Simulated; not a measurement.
Rf, configuration [Rn] 5f13.5 6d2.5 7s2 (fractional occupations, a model configuration).

Calculated with a radial shooting solver on a logarithmic mesh with Libxc functionals: Dirac Kohn-Sham, BLYP, spin-unpolarised, spherical densities, finite nucleus; open shells fill j = l - 1/2 first; Fermi nuclear charge, rms radius 5.95 fm (estimated from 0.836 A^(1/3) + 0.57 fm).

Energy parts (eV):
part                       energy
total                 -1053470.14
kinetic                1397558.06
electron-nucleus      -2819346.73
Hartree                 384838.10
exchange-correlation    -16519.57

Orbitals (lengths in bohr, moments of r in powers of bohr):
orbital  occ.  eigenvalue (eV)       <r^4>
1s1/2       2        -157134.6   9.893e-08
2s1/2       2        -30829.76  0.00001250
2p1/2       2        -29921.62   6.791e-06
2p3/2       4        -22728.51  0.00001646
3s1/2       2        -8076.854   0.0004451
3p1/2       2        -7645.651   0.0003663
3p3/2       4        -5936.289   0.0006946
3d3/2       4        -5259.288   0.0004254
3d5/2       6        -4941.750   0.0005050
4s1/2       2        -2201.646    0.008541
4p1/2       2        -1996.973    0.008391
4p3/2       4        -1524.842     0.01469
4d3/2       4        -1203.342     0.01438
4d5/2       6        -1121.658     0.01660
4f5/2       6        -698.0995     0.01469
4f7/2       8        -674.8881     0.01572
5s1/2       2        -522.6844      0.1335
5p1/2       2        -435.6065      0.1509
5p3/2       4        -308.8418      0.2678
5d3/2       4        -181.5998      0.3926
5d5/2       6        -163.0545      0.4621
6s1/2       2         -77.6538       3.034
6p1/2       2         -50.3536       4.669
6p3/2       4         -29.5704       10.70
5f5/2       6         -20.3636       2.055
5f7/2     7.5         -17.3258       2.405
7s1/2       2          -5.6961       237.8
6d3/2     2.5          -2.7442       150.7
6d5/2       0          -1.8067       270.5

The highest occupied level is 6d3/2 at -2.744 eV. The density falls to 0.001 e/bohr^3 at r = 4.95 bohr. The electron density at the nucleus is 1.719e+07 e/bohr^3.

Timing: the run behind this took 0.23 s of wall time on one thread (processor not recorded).
